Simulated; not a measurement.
The gradient vanishes at this geometry of CH4Cl2Si (point group C1).

```xyz
8

Si     0.8846    -0.1939     0.1315
C     -0.9728    -0.0610    -0.1050
Cl    -1.5495     1.5253     0.4774
Cl     1.8171     1.1828    -1.0665
H      1.2358     0.0776     1.5345
H      1.3302    -1.5396    -0.2794
H     -1.2526    -0.1557    -1.1547
H     -1.4929    -0.8353     0.4623
```
Charge 0, spin multiplicity 1.

### Question
Is this stationary point a minimum or a saddle point for frozen-core MP2/def2-TZVP, restricted? Give the evidence from the Hessian.

### Answer
Minimum. Vibrational wavenumbers (cm⁻¹): 76, 152, 243, 540, 549, 660, 692, 783, 810, 905, 976, 1145 (the lowest ones). Another start of this set ends 191.7 kJ/mol lower at this level (C[SiH](Cl)Cl; Cs).
